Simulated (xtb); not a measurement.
xtb input (GFN-FF):

```bash
xtb mol.xyz --gfnff --opt tight --chrg 0 --uhf 0
```
mol.xyz:
```
11

C     -2.16335249     0.35232448    -0.16745076
C     -0.83891482    -0.25572937     0.22672213
O      0.20763316     0.52697495    -0.40079127
C      1.46238545     0.13430999    -0.16368511
O      1.79441211    -0.79772116     0.51464339
H     -2.29552188     0.33182348    -1.24973480
H     -2.97706993    -0.21379682     0.28890079
H     -2.23354794     1.38701309     0.16977300
H     -0.68235599    -0.23859572     1.30595256
H     -0.74407761    -1.28948927    -0.10777591
H      2.15550233     0.80358432    -0.69145009
```

Output:

```
           -------------------------------------------------
          |                Calculation Setup                |
           -------------------------------------------------

          ==================== Thresholds ====================
          CN  :   150.00000
          rep :   500.00000
          disp:  2500.00000
          HB1 :   250.00000
          HB2 :   450.00000

          Pauling EN used:
          Z : 1  EN :  2.20
          Z : 6  EN :  2.55
          Z : 8  EN :  3.44
          electric field strengths (au): 0.000

           -------------------------------------------------
          |           Force Field Initialization            |
           -------------------------------------------------

          distances ...
          ----------------------------------------
          generating topology and atomic info file ...
          pair mat ...
          computing topology distances matrix with Floyd-Warshall algo ...
          making topology EEQ charges ...
          #fragments for EEQ constrain: 1
          ----------------------------------------
          generating topology and atomic info file ...
          pair mat ...
          computing topology distances matrix with Floyd-Warshall algo ...
          making topology EEQ charges ...
          #fragments for EEQ constrain: 1
          rings ...
          # BATM   46
          # H in HB   6
          doing iterative Hueckel for 1 subsystem(s) ...

  atom   neighbors  erfCN metchar sp-hybrid imet pi  qest     coordinates
    1  C       4    3.49   0.00         3    0    0  -0.062   -4.088144    0.665797   -0.316436
    2  C       4    3.50   0.00         3    0    0   0.064   -1.585319   -0.483258    0.428443
    3  O       2    1.91   0.00         3    0    1  -0.314    0.392370    0.995838   -0.757386
    4  C       3    2.81   0.00         2    0    1   0.204    2.763508    0.253809   -0.309320
    5  O       1    0.98   0.00         2    0    1  -0.359    3.390947   -1.507475    0.972535
    6  H       1    0.97   0.00         0    0    0   0.078   -4.337908    0.627055   -2.361657
    7  H       1    0.97   0.00         0    0    0   0.078   -5.625847   -0.404017    0.545943
    8  H       1    0.97   0.00         0    0    0   0.078   -4.220794    2.621075    0.320824
    9  H       1    0.97   0.00         0    0    0   0.074   -1.289466   -0.450881    2.467893
   10  H       1    0.97   0.00         0    0    0   0.074   -1.406103   -2.436782   -0.203667
   11  H       1    0.97   0.01         0    0    0   0.084    4.073309    1.518554   -1.306651

          #atoms :   11
          #bonds :   10
          #angl  :   16
          #tors  :   15
          #nmol  :   1
          #optfrag :   1
           -------------------------------------------------
          |                   G F N - F F                   |
[...]
C           -2.18865422568542        0.32289636812634       -0.14447076206346
C           -0.79143322075459       -0.17094045209515        0.16162138902581
O            0.19455377095256        0.61269381453622       -0.46393926514290
C            1.41181705981481        0.12482678189477       -0.15442802401829
O            1.66526675593787       -0.82439244721881        0.54010778748048
H           -2.37144321009274        0.30830496181723       -1.21903630663941
H           -2.95569566630497       -0.28339530289743        0.33970357164014
H           -2.31002545456635        1.35402487691581        0.18773227012532
H           -0.57800884122494       -0.15244441061394        1.24027852079027
H           -0.63989459843875       -1.20613266176396       -0.17720956036832
H            2.24861002036253        0.65525644129890       -0.58525569082964

 Bond Distances (Angstroems)
 ---------------------------
C1-C2=1.5132         C1-H6=1.0901         C1-H7=1.0910         C1-H8=1.0901         C2-C1=1.5132         C2-O3=1.4063
C2-H9=1.0997         C2-H10=1.0997        O3-C2=1.4063         O3-C4=1.3474         C4-O3=1.3474         C4-O5=1.2032
C4-H11=1.0804        O5-C4=1.2032         H6-C1=1.0901         H7-C1=1.0910         H8-C1=1.0901         H9-C2=1.0997
H10-C2=1.0997        H11-C4=1.0804
 C  H  Rav=1.0918 sigma=0.0066  Rmin=1.0804  Rmax=1.0997     6
 C  C  Rav=1.5132 sigma=0.0000  Rmin=1.5132  Rmax=1.5132     1
 O  C  Rav=1.3190 sigma=0.0853  Rmin=1.2032  Rmax=1.4063     3

 selected bond angles (degree)
 --------------------
H6-C1-C2=110.48                H7-C1-C2=112.21                H7-C1-H6=108.19                H8-C1-C2=110.48
H8-C1-H6=107.12                H8-C1-H7=108.19                O3-C2-C1=112.06                H9-C2-C1=111.85
H9-C2-O3=106.91                H10-C2-C1=111.85               H10-C2-O3=106.91               H10-C2-H9=106.94
C4-O3-C2=109.24                O5-C4-O3=127.48                H11-C4-O3=115.49               H11-C4-O5=117.02

 selected dihedral angles (degree)
 ---------------------------------
O3-C2-C1-H6= 59.18            O3-C2-C1-H7=180.00            O3-C2-C1-H8=300.82            H9-C2-C1-H6=179.22
H9-C2-C1-H7=300.04            H9-C2-C1-H8= 60.86            H10-C2-C1-H6=299.14           H10-C2-C1-H7= 59.96
H10-C2-C1-H8=180.78           C4-O3-C2-C1=180.00            C4-O3-C2-H9= 57.12            C4-O3-C2-H10=302.88
O5-C4-O3-C2=  0.00            H11-C4-O3-C2=180.00
           -------------------------------------------------
          |                Final Singlepoint                |
           -------------------------------------------------
         :::::::::::::::::::::::::::::::::::::::::::::::::::::
         ::                     SUMMARY                     ::
         :::::::::::::::::::::::::::::::::::::::::::::::::::::
         :: total energy              -1.699890971837 Eh    ::
         :: gradient norm              0.000076828433 Eh/a0 ::
         ::.................................................::
         :: bond energy               -1.681714540106 Eh    ::
         :: angle energy               0.002421676269 Eh    ::
         :: torsion energy             0.000005370185 Eh    ::
         :: repulsion energy           0.103440278403 Eh    ::
         :: electrostat energy        -0.117393113642 Eh    ::
         :: dispersion energy         -0.003909783172 Eh    ::
         :: HB energy                  0.000000000000 Eh    ::
         :: XB energy                  0.000000000000 Eh    ::
         :: bonded atm energy         -0.002740859773 Eh    ::
         :: external energy            0.000000000000 Eh    ::
         :: add. restraining           0.000000000000 Eh    ::
         :: total charge              -0.000000000000 e     ::
         :::::::::::::::::::::::::::::::::::::::::::::::::::::

           -------------------------------------------------
          |                Property Printout                |
           -------------------------------------------------

molecular dipole:
                 x           y           z       tot (Debye)
 q only:       -1.522       0.366      -0.206       4.013
           -------------------------------------------------
          |                Geometry Summary                 |
           -------------------------------------------------

      molecular mass/u    :       74.0786620
   center of mass at/Å    :        0.0575202       0.0083464      -0.0087156
  moments of inertia/u·Å² :        0.2918331E+02   0.1685107E+03   0.1914451E+03
rotational constants/cm⁻¹ :        0.5776464E+00   0.1000389E+00   0.8805463E-01

 * 10 selected distances

     #   Z          #   Z                                           value/Å
     1   6 C        2   6 C                                       1.5132066 (max)
     2   6 C        3   8 O                                       1.4062644
Note: The following floating-point exceptions are signalling: IEEE_UNDERFLOW_FLAG IEEE_DENORMAL
normal termination of xtb
     3   8 O        4   6 C                                       1.3474204
     4   6 C        5   8 O                                       1.2031767
     1   6 C        6   1 H                                       1.0900991
     1   6 C        7   1 H                                       1.0910395
     1   6 C        8   1 H                                       1.0900991
     2   6 C        9   1 H                                       1.0997243
     2   6 C       10   1 H                                       1.0997243
     4   6 C       11   1 H                                       1.0803660 (min)

 * 3 distinct bonds (by element types)

   Z      Z             #   av. dist./Å        max./Å        min./Å
   1 H    6 C           6     1.0918421     1.0997243     1.0803660
   6 C    6 C           1     1.5132066     1.5132066     1.5132066
   6 C    8 O           3     1.3189538     1.4062644     1.2031767

optimized geometry written to: xtbopt.xyz

           -------------------------------------------------
          | TOTAL ENERGY               -1.699890971837 Eh   |
          | GRADIENT NORM               0.000076828433 Eh/α |
           -------------------------------------------------
########################################################################
[WARNING] Runtime exception occurred
-1- gfnff_setup: Could not read topology file.
########################################################################

------------------------------------------------------------------------
------------------------------------------------------------------------
 total:
 SCF:
 ANC optimizer:
```
